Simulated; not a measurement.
All-electron atom: At59+ in [Ar] 3d7 7s1 (not the ground configuration). Calculated with a radial shooting solver on a logarithmic mesh with Libxc functionals: Dirac Kohn-Sham, PBE, spin-unpolarised, spherical densities, point nucleus; open shells are shared between the two j in proportion to 2j + 1.

Radial electron density D(r) = 4 pi r^2 rho(r):

| r (bohr) | D(r) (e/bohr) |
|---|---|
| 0.0007777 | 10.70 |
| 0.000891 | 12.98 |
| 0.001021 | 15.72 |
| 0.00117 | 18.96 |
| 0.00134 | 22.79 |
| 0.001535 | 27.28 |
| 0.001759 | 32.50 |
| 0.002015 | 38.49 |
| 0.002309 | 45.31 |
| 0.002666 | 53.41 |
| 0.003055 | 61.86 |
| 0.0035 | 70.97 |
| 0.004009 | 80.54 |
| 0.004593 | 90.28 |
| 0.005263 | 99.79 |
| 0.006029 | 108.6 |
| 0.006908 | 116.1 |
| 0.007914 | 121.8 |
| 0.009067 | 125.2 |
| 0.01039 | 126.0 |
| 0.0119 | 124.2 |
| 0.01363 | 120.4 |
| 0.01562 | 115.7 |
| 0.0179 | 111.6 |
| 0.0205 | 109.8 |
| 0.02349 | 111.8 |
| 0.02691 | 118.4 |
| 0.03083 | 128.8 |
| 0.03533 | 140.6 |
| 0.04047 | 150.2 |
| 0.04674 | 153.7 |
| 0.05355 | 148.3 |
| 0.06135 | 135.2 |
| 0.07029 | 118.9 |
| 0.08053 | 105.9 |
| 0.09226 | 101.2 |
| 0.1057 | 105.1 |
| 0.1211 | 112.3 |
| 0.1387 | 114.0 |
| 0.159 | 104.0 |
| 0.1821 | 82.37 |
| 0.2086 | 55.44 |
| 0.239 | 31.03 |
| 0.2739 | 14.00 |
| 0.3138 | 4.922 |
| 0.3595 | 1.585 |
| 0.4118 | 0.8479 |
| 0.4718 | 0.3631 |
| 0.5406 | 0.007346 |
| 0.6193 | 0.5067 |
| 0.7096 | 0.8458 |
| 0.8195 | 0.1508 |
| 0.9388 | 0.2632 |
| 1.076 | 1.438 |
| 1.232 | 1.680 |
| 1.412 | 0.8506 |
| 1.617 | 0.2143 |
| 1.853 | 0.02691 |
| 2.123 | 0.001623 |

D(r) has 5 maxima, at r = 0.0101, 0.0460, 0.133, 0.693, 1.17 bohr, and minima at 0.0205, 0.0923, 0.536, 0.874 bohr, inside which lie 2.06, 11.20, 25.11, 25.26 electrons.

Timing: the calculation behind this took 0.09 s of wall time on one thread of Intel Xeon Platinum 8375C. The host was shared with other jobs.
